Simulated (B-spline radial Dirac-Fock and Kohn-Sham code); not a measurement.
## Photoemission from Bk⁵⁺ at 6000 eV, detector at θ = 30°, φ = 0°

System: Bk⁵⁺, configuration [Rn] 5f6. The computed values come from a radial finite-basis atomic code: Dirac-Hartree-Slater photoionisation with a Latter tail; cross sections with all multipoles, angular parameters from the dipole term and its interference with E2. Thresholds are orbital energies of the model. For linearly polarised light dσ/dΩ = σ/(4π) [1 + β P₂(cos θ) + (δ + γ cos²θ) sin θ cos φ], with θ from the polarisation vector and φ the angle between the beam and the projection of the electron momentum on the plane normal to the polarisation. The dipole factor is 1 + βP₂ and the non-dipole term is the rest of the bracket. Open shells are filled statistically over j.

Input of the calculation (task.json; shells as n, l, electrons):

```json
{"items": [{
  "Z": 97,
  "q": 5,
  "cfg": [[1, 0, 2], [2, 0, 2], [2, 1, 6], [3, 0, 2], [3, 1, 6], [3, 2, 10], [4, 0, 2], [4, 1, 6], [4, 2, 10], [4, 3, 14], [5, 0, 2], [5, 1, 6], [5, 2, 10], [5, 3, 6], [6, 0, 2], [6, 1, 6]],
  "A": 247,
  "rrms": 5.8153,
  "do": "xps",
  "hv": [71.7, 107.0, 162.0, 194.0, 249.0, 278.0, 349.0, 377.0, 404.0, 485.0, 800, 979.0, 1486.9, 1610.0, 2000, 2320.0, 2390.0, 3210.0, 3830.0, 4000, 4500.0, 6000, 7090.0, 8210.0, 8440.0, 9251.7, 9780.0, 10100.0, 12000, 15000]
}]}
```

Launch: `python xray2_run.py task.json out`

```
subshell  threshold (eV)  σ (kb)     β      γ       δ  dipole factor  non-dipole term  dσ/dΩ (kb/sr)
   3p3/2          5034.0    45.3  1.12   0.29   0.058          1.701           +0.138           6.63
   3d3/2          4432.3    64.7  0.97  -0.30   0.034          1.603           -0.094           7.78
   3d5/2          4199.1    85.4  1.12  -0.18   0.037          1.701           -0.049           11.2
      4s          1794.5    4.16  1.71   0.51  -0.006          2.068           +0.188          0.746
   4p1/2          1619.9    5.48  1.66   0.08  -0.014          2.040           +0.024          0.899
   4p3/2          1301.7    12.5  1.66  -0.06   0.008          2.035           -0.017           2.00
   4d3/2          1021.3    12.1  1.40   0.26   0.066          1.876           +0.132           1.94
   4d5/2           963.5    16.1  1.36   0.38   0.059          1.849           +0.173           2.58
   4f5/2           592.8    4.70  1.02   1.00   0.220          1.636           +0.486          0.794
   4f7/2           576.9    5.71  0.98   1.04   0.223          1.612           +0.501          0.961
      5s           465.4    1.24  1.73   0.31  -0.007          2.083           +0.115          0.216
   5p1/2           393.7    1.50  1.72   0.02  -0.015          2.074            0.000          0.248
   5p3/2           312.4    3.21  1.71  -0.05   0.009          2.070           -0.014          0.526
   5d3/2           205.6    2.53  1.45   0.36   0.064          1.907           +0.166          0.418
   5d5/2           193.2    3.31  1.38   0.47   0.058          1.860           +0.204          0.544
   5f5/2           74.72   0.269  1.02   1.03   0.212          1.635           +0.491         0.0456
   5f7/2           72.73   0.324  0.97   1.06   0.216          1.609           +0.505         0.0544
      6s           120.8   0.285  1.74   0.27  -0.007          2.087           +0.099         0.0495
   6p1/2           97.65   0.307  1.73   0.01  -0.014          2.080           -0.003         0.0507
   6p3/2           81.63   0.620  1.72  -0.05   0.010          2.077           -0.012          0.102
```
